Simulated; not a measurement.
**Nudged elastic band run: CH₂O₃Si**

input.yaml

```yaml
crystal:
  periodic: [false, false, false]
  atoms:
    - { symbol: O, position_ang: [-1.454039, -1.388349, 0.763449] }
    - { symbol: Si, position_ang: [-0.215144, -1.717265, -0.342898] }
    - { symbol: C, position_ang: [0.362038, 0.243308, -0.220675] }
    - { symbol: O, position_ang: [-0.260509, 1.01089, 0.517509] }
    - { symbol: O, position_ang: [1.418276, 0.65102, -0.957294] }
    - { symbol: H, position_ang: [-1.386551, -0.415836, 1.00198] }
    - { symbol: H, position_ang: [1.535939, 1.616232, -0.76206] }
basis:
  gaussian: { orbitals: cc-pVDZ }
hamiltonian:
  xc: pbe
  dispersion: d4
neb:
  order_check: false
  images: 7
  f_tol: 0.05
  max_iterations: 60
  final_atoms:
    - { symbol: O, position_ang: [-0.65052471, -3.04735178, 0.53842974] }
    - { symbol: Si, position_ang: [-0.91047789, -1.89644173, -0.50308846] }
    - { symbol: C, position_ang: [0.13774936, 0.07287918, 0.17717201] }
    - { symbol: O, position_ang: [-0.64980404, 1.03159327, 0.62310135] }
    - { symbol: O, position_ang: [1.1891983, 0.45056152, -0.52304222] }
    - { symbol: H, position_ang: [-0.35006855, 1.94462806, 0.33734651] }
    - { symbol: H, position_ang: [1.23393753, 1.44413147, -0.64990793] }
  initial_path:
    images:
      - { positions_ang: [[-1.454039, -1.388349, 0.763449], [-0.215144, -1.717265, -0.342898], [0.362038, 0.243308, -0.220675], [-0.260509, 1.01089, 0.517509], [1.418276, 0.65102, -0.957294], [-1.386551, -0.415836, 1.00198], [1.535939, 1.616232, -0.76206]] }
      - { positions_ang: [[-1.32436513, -1.76214533, 0.61780116], [-0.31941938, -1.68146129, -0.38216738], [0.30722711, 0.18189106, -0.13513298], [-0.36832252, 1.02756792, 0.46921942], [1.38250285, 0.59002185, -0.83998571], [-1.13152038, 0.09382214, 1.01341774], [1.45390745, 1.55030366, -0.74314125]] }
      - { positions_ang: [[-1.19469125, -2.13594167, 0.47215332], [-0.42369476, -1.64565758, -0.42143676], [0.25241622, 0.12047412, -0.04959096], [-0.47613603, 1.04424585, 0.42092984], [1.34672969, 0.5290237, -0.72267742], [-0.87648977, 0.60348027, 1.02485549], [1.37187589, 1.48437532, -0.7242225]] }
      - { positions_ang: [[-1.06501738, -2.509738, 0.32650548], [-0.52797014, -1.60985387, -0.46070614], [0.19760533, 0.05905718, 0.03595106], [-0.58394955, 1.06092377, 0.37264026], [1.31095654, 0.46802554, -0.60536913], [-0.62145915, 1.11313841, 1.03629323], [1.28984434, 1.41844698, -0.70530375]] }
      - { positions_ang: [[-0.9353435, -2.88353434, 0.18085764], [-0.63224552, -1.57405017, -0.49997552], [0.14279444, -0.00235976, 0.12149308], [-0.69176306, 1.07760169, 0.32435068], [1.27518339, 0.40702739, -0.48806084], [-0.36642854, 1.62279654, 1.04773097], [1.20781278, 1.35251864, -0.686385]] }
      - { positions_ang: [[-0.8641388, -2.9244887, 0.27025066], [-0.70180361, -1.65464806, -0.50075375], [0.14153317, 0.01644998, 0.13541281], [-0.68127331, 1.06609959, 0.39903835], [1.25368712, 0.41791092, -0.49680619], [-0.36233854, 1.70325442, 0.87013486], [1.21434397, 1.37542185, -0.67726574]] }
      - { positions_ang: [[-0.79293411, -2.96544306, 0.35964369], [-0.77136171, -1.73524595, -0.50153199], [0.1402719, 0.03525971, 0.14933254], [-0.67078355, 1.05459748, 0.47372601], [1.23219084, 0.42879446, -0.50555153], [-0.35824854, 1.7837123, 0.69253874], [1.22087516, 1.39832506, -0.66814647]] }
      - { positions_ang: [[-0.72172941, -3.00639742, 0.44903672], [-0.8409198, -1.81584384, -0.50231023], [0.13901063, 0.05406945, 0.16325228], [-0.6602938, 1.04309538, 0.54841368], [1.21069457, 0.43967799, -0.51429687], [-0.35415854, 1.86417018, 0.51494262], [1.22740635, 1.42122827, -0.6590272]] }
      - { positions_ang: [[-0.65052471, -3.04735178, 0.53842974], [-0.91047789, -1.89644173, -0.50308846], [0.13774936, 0.07287918, 0.17717201], [-0.64980404, 1.03159327, 0.62310135], [1.1891983, 0.45056152, -0.52304222], [-0.35006855, 1.94462806, 0.33734651], [1.23393753, 1.44413147, -0.64990793]] }
```

Command:

```bash
$ dft run input.yaml --threads 1 --pin off --max-ram 2048MiB --backend cpu --events-out ev --progress --plain --runs-dir out
```

Output, in part (warnings, iteration lines, the closing report on the highest movable image, with atoms numbered from 0):

```
NEB end point (image 0): max|allowed force component| = 1.051e-2 eV/Å (the criterion of neb.relax_end_points is 1.000e-2)
NEB end point (image 8): max|allowed force component| = 4.278e-3 eV/Å (the criterion of neb.relax_end_points is 1.000e-2)
NEB iter   1: max|band force component| = 4.974e1 eV/Å  barrier→ = 10.6300 eV  barrier← = 8.5184 eV  Δτ_max = 0.2000 Å  (299 SCF iters)
NEB iter   2: max|band force component| = 8.420e0 eV/Å  barrier→ = 3.0895 eV  barrier← = 0.9779 eV  Δτ_max = 0.2000 Å  (270 SCF iters)
NEB iter   3: max|band force component| = 4.144e0 eV/Å  barrier→ = 2.5096 eV  barrier← = 0.3980 eV  Δτ_max = 0.1962 Å  (274 SCF iters)
NEB iter   4: max|band force component| = 9.266e-1 eV/Å  barrier→ = 2.4874 eV  barrier← = 0.3758 eV  Δτ_max = 0.1974 Å  (263 SCF iters)
NEB iter   5: max|band force component| = 1.191e0 eV/Å  barrier→ = 2.4276 eV  barrier← = 0.3160 eV  Δτ_max = 0.1014 Å  (260 SCF iters)
NEB iter   6: max|band force component| = 9.539e0 eV/Å  barrier→ = 3.0567 eV  barrier← = 0.9451 eV  Δτ_max = 0.0500 Å  (249 SCF iters)
NEB iter   7: max|band force component| = 4.082e0 eV/Å  barrier→ = 2.4650 eV  barrier← = 0.3534 eV  Δτ_max = 0.1013 Å  (231 SCF iters)
NEB iter   8: max|band force component| = 1.239e0 eV/Å  barrier→ = 2.4744 eV  barrier← = 0.3628 eV  Δτ_max = 0.1912 Å  (262 SCF iters)
NEB iter   9: max|band force component| = 7.578e-1 eV/Å  barrier→ = 2.4482 eV  barrier← = 0.3366 eV  Δτ_max = 0.0555 Å  (255 SCF iters)
NEB iter  10: max|band force component| = 5.916e-1 eV/Å  barrier→ = 2.4073 eV  barrier← = 0.2957 eV  Δτ_max = 0.0651 Å  (228 SCF iters)
NEB iter  11: max|band force component| = 4.023e-1 eV/Å  barrier→ = 2.3798 eV  barrier← = 0.2682 eV  CI = image 6  Δτ_max = 0.1966 Å  (229 SCF iters)
NEB iter  12: max|band force component| = 1.908e-1 eV/Å  barrier→ = 2.4602 eV  barrier← = 0.3486 eV  CI = image 6  Δτ_max = 0.0432 Å  (243 SCF iters)
NEB iter  13: max|band force component| = 1.313e-1 eV/Å  barrier→ = 2.4589 eV  barrier← = 0.3473 eV  CI = image 6  Δτ_max = 0.0465 Å  (229 SCF iters)
NEB iter  14: max|band force component| = 9.857e-2 eV/Å  barrier→ = 2.4576 eV  barrier← = 0.3460 eV  CI = image 6  Δτ_max = 0.0234 Å  (229 SCF iters)
NEB iter  15: max|band force component| = 3.484e-2 eV/Å  barrier→ = 2.4570 eV  barrier← = 0.3454 eV  CI = image 6  Δτ_max = 0.0000 Å  (451 SCF iters)
Total energy: -15074.99213359 eV, -553.9957427126 hartree
Atom 0 at    -0.770731    -2.927812     0.449640 Å, force     0.002410     0.016848    -0.019093 eV/Å
Atom 1 at    -0.794086    -1.671079    -0.505455 Å, force     0.011520    -0.012525     0.022526 eV/Å
Atom 2 at     0.174050     0.057015     0.102259 Å, force     0.007552    -0.022263    -0.006838 eV/Å
Atom 3 at    -0.715809     1.105898     0.215373 Å, force    -0.013423     0.035390    -0.003903 eV/Å
Atom 4 at     1.319130     0.422640    -0.470795 Å, force     0.000799    -0.015137    -0.000673 eV/Å
Atom 5 at    -0.449952     1.647732     0.989672 Å, force     0.004475    -0.002287    -0.000108 eV/Å
Atom 6 at     1.237407     1.365607    -0.780684 Å, force    -0.013333    -0.000026     0.008090 eV/Å
Dipole moment:     0.331439     1.352814    -0.091590 e Å
```

The forces met the threshold. A vibrational analysis at the climbing image gives one clearly imaginary mode, 527i cm⁻¹: a first-order saddle point. The orbitals stay closed-shell, which can raise the energy where a bond breaks towards radicals; this wasn't checked here.

Final band (atoms are numbered from 1 in the order of the input):

```
image  path coordinate (Å)  energy (eV)  O1–H6 (Å)  O4–H6 (Å)  dihedral O1–Si2–C3–O4 (°)
    0                 0.00         0.00       1.00       1.88                          0
    1                 0.66         0.69       1.39       1.20                        -12
    2                 1.33         1.40       2.26       1.00                        -29
    3                 1.99         1.73       3.05       0.99                        -60
    4                 2.65         1.83       3.74       0.98                        -95
    5                 3.31         2.02       4.37       0.97                       -125
    6                 3.98         2.46       4.62       0.98                       -119
    7                 4.46         2.27       4.77       0.99                       -105
    8                 4.94         2.11       5.01       1.00                       -107
```

Run time: 4.6 min on 1 CPU thread of a shared host.
